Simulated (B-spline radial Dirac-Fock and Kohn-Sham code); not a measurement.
## X-ray scattering factor of Md³⁺

System: the Md³⁺ ion, configuration [Rn] 5f12, inside a Watson sphere of charge -3 and radius 1.8 Å (a model of the Madelung potential; inside it an electron's potential energy is raised by 24.0 eV).

Model: relativistic Hartree-Fock (Dirac-Fock) wave functions, averaged over the configuration. Program: an atomic code on a B-spline grid. f₀ is the Fourier transform of the spherical electron density, S the Waller-Hartree incoherent function, and s = sin θ/λ. The electron scattering factor follows from the Mott-Bethe formula f_e = 0.023934 Å⁻¹·(Z − f₀)/s².

```
s (Å⁻¹)      f₀       S  f_e (Å)
      0  98.000   0.000        –
   0.06  96.769   1.323   28.132
   0.07  96.335   1.768   22.784
   0.08  95.843   2.261   19.285
    0.1  94.693   3.365   15.096
   0.13  92.604   5.210   11.891
   0.16  90.168   7.138   10.127
    0.2  86.557   9.658    8.642
   0.25  81.773  12.596    7.363
   0.31  76.076  15.859    6.207
   0.38  69.931  19.442    5.150
   0.47  63.112  23.728    4.105
   0.59  55.771  28.866    3.110
   0.73  49.073  34.240    2.332
    0.9  42.757  40.019    1.721
   1.12  36.503  46.511    1.231
   1.39  30.537  53.052    0.873
   1.72  24.682  58.910    0.617
   2.13  19.270  64.376    0.431
   2.64  15.250  70.044    0.294
   3.28  12.610  75.841    0.197
   4.06  10.227  80.840    0.132
   5.04   7.641  84.908    0.088
```

f₀ starts at the number of electrons, 98, and has fallen to half at s ≈ 0.73 Å⁻¹. The sum of ⟨r²⟩ over the electrons is 47.32 bohr². For an ion f_e diverges as s goes to zero, because of the net charge.

Values without a named source are computed, but for edge energies of neutral atoms, which are taken from tables.
